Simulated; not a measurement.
Values are calculated unless marked as measured or tabulated.
Species: the platinum ion Pt3+. Configuration: [Xe] 4f14 5d7.

Level of theory: scalar-relativistic Kohn-Sham, PBE, spin-polarised, spherical densities, finite nucleus; open shells are filled with parallel spins first (spin-orbit coupling, left out, can overturn this in heavy ions); Fermi nuclear charge, rms radius 5.427 fm (a radial shooting solver on a logarithmic mesh with Libxc functionals).

Energy parts (Ry):
total: -36814.9715
kinetic: 41038.1658
electron-nucleus: -91274.1365
Hartree: 14127.1499
exchange-correlation: -706.1507

Orbitals (lengths in bohr, moments of r in powers of bohr; <r^-3> diverges for s and p1/2):
orbital  occ.  eigenvalue (Ry)   <1/r>  <r^-3>      <r^2>
1s down     1        -5764.659   93.91       -  0.0004062
1s up       1        -5764.659   93.91       -  0.0004062
2s up       1        -1014.933   22.01       -   0.006203
2s down     1        -1014.917   22.01       -   0.006203
2p up       3        -880.2163   19.66   24240   0.005202
2p down     3        -880.2029   19.66   24240   0.005202
3s up       1        -240.4007   8.161       -    0.04005
3s down     1        -240.3948   8.161       -    0.04004
3p up       3        -201.1476   7.465    5516    0.04106
3p down     3        -201.1409   7.465    5516    0.04105
3d up       5        -158.5081   7.031   690.2    0.03401
3d down     5        -158.4963   7.031   690.2    0.03401
4s up       1        -53.70820   3.492       -     0.1944
4s down     1        -53.69241   3.491       -     0.1945
4p up       3        -40.82917   3.158    1318     0.2219
4p down     3        -40.81457   3.157    1318     0.2219
4d up       5        -25.16711   2.826   143.6     0.2535
4d down     5        -25.15013   2.826   143.6     0.2533
5s up       1        -10.11622   1.418       -      1.014
5s down     1         -9.99945   1.426       -      1.006
4f up       7         -7.76758   2.389   27.12     0.3249
4f down     7         -7.74182   2.393   27.20     0.3224
5p up       3         -6.74025   1.207   218.3      1.352
5p down     3         -6.59448   1.214   221.7      1.342
5d up       5         -2.92087  0.8734   14.18      2.537
5d down     2         -2.75610  0.8707   14.18      2.585
6s up       0         -2.42250  0.5515       -      6.001
6s down     0         -2.31719  0.5392       -      6.216
6p up       0         -1.73122  0.4476   30.11      8.916
6p down     0         -1.65888  0.4362   27.87      9.278

The highest occupied level is 5d down at -37.499 eV. The electron density at the nucleus is 2.116e+06 e/bohr^3 (large components only).

Run time: the run behind this took 0.3 s of wall time on one thread of Arm Neoverse V2. The host was shared, so the time is rough.
